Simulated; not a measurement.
Reaction (substitution at a C–Zn bond): `C[O][Zn][CH3]` + `[OH][Al]([OH])[SiH3]` → `C[O][Al]([OH])[SiH3]` + `C[O][ZnH]`

Computed with an electronic-structure code on PBE0-D4/def2-TZVP structures; ΔE is electronic, products minus reactants. CBS: MP2 limit from def2 TZ/QZ plus the TZ coupled-cluster correction, frozen cores. DFT in def2-TZVPP. Scalar relativity is left out up to krypton. One conformer a species, not always the lowest.

`C[O][Zn][CH3]`:

Cartesian coordinates in Å:
```
C 1.172 -1.621 1.139
O 0.226 -1.386 0.141
Zn -0.421 0.162 -0.442
C -1.210 1.753 -1.170
H 2.156 -1.189 0.903
H 1.313 -2.702 1.253
H 0.867 -1.229 2.120
H -1.051 2.600 -0.500
H -2.285 1.620 -1.305
H -0.768 1.994 -2.139
```

`[OH][Al]([OH])[SiH3]`:

```xyz
9

O     1.192   -0.487    1.686
Al    0.314    0.356    0.508
O     0.120    2.039    0.503
Si   -0.751   -0.909   -1.275
H     1.645   -0.109    2.438
H     0.469    2.658    1.142
H    -2.226   -0.967   -1.065
H    -0.246   -2.308   -1.337
H    -0.515   -0.272   -2.601
```

`C[O][Al]([OH])[SiH3]`:

Cartesian coordinates in Å:
```
C -2.160 -0.032 0.399
O -1.136 0.904 0.242
Al 0.521 0.851 -0.067
O 1.374 2.307 -0.176
Si 1.746 -1.236 -0.366
H -1.806 -1.066 0.295
H -2.616 0.070 1.390
H -2.942 0.134 -0.349
H 0.969 3.167 -0.072
H 2.829 -1.377 0.646
H 0.845 -2.416 -0.229
H 2.375 -1.306 -1.715
```

`C[O][ZnH]`:

```xyz
7

C     0.654   -0.548   -0.611
O     0.427    0.527    0.250
Zn   -1.048    1.027    1.089
H     1.698   -0.527   -0.944
H     0.025   -0.511   -1.512
H     0.485   -1.521   -0.129
H    -2.242    1.553    1.857
```

| level | ΔE (kJ/mol) |
| --- | --- |
| r2SCAN | 85.0 |
| CAM-B3LYP | 79.3 |

(1) What does CCSD(T)/CBS give? (Best estimate.)

Largest T1 diagnostic among the species: 0.017.

Answers

(1) The calculation gave: +92.2 kJ/mol. The listed levels differ from it by -7.2, -12.9 kJ/mol.

In def2-TZVPP, CCSD(T) changes the Hartree–Fock value by +20.7 kJ/mol (the triples alone add +1.9 kJ/mol) and MP2 by +32.0 kJ/mol. At CCSD(T), def2-SVP lies −25.7 kJ/mol from the extrapolated value and def2-TZVPP −6.4 kJ/mol. Leaving LDA and LC-ωPBE aside and taking each functional with its dispersion term where it has one, the values, not all of them listed here, spread over 12.8 kJ/mol, from BHLYP-D4 to PBE-QIDH.

Wall-clock times of runs on species here (7 to 12 atoms): LC-wPBE/def2-TZVPP single point (4 runs), 1.7 to 7 s each on 2 to 4 threads; CCSD(T)/def2-SVP single point (2 runs), 2.9 to 3.3 s each on 2 to 4 threads; PBE0-D4/def2-TZVP relaxation (4 runs), 15 s to 1.8 min each on 2 to 4 threads, plus one NVIDIA H100 GPU for one of the runs; CCSD(T)/def2-TZVPP single point (2 runs), 96 s to 3.7 min each on 2 to 4 threads. They ran on AMD EPYC 7R13 or Arm Neoverse V1 (where recorded). Some hosts and some GPUs were shared, and the program was a development build.
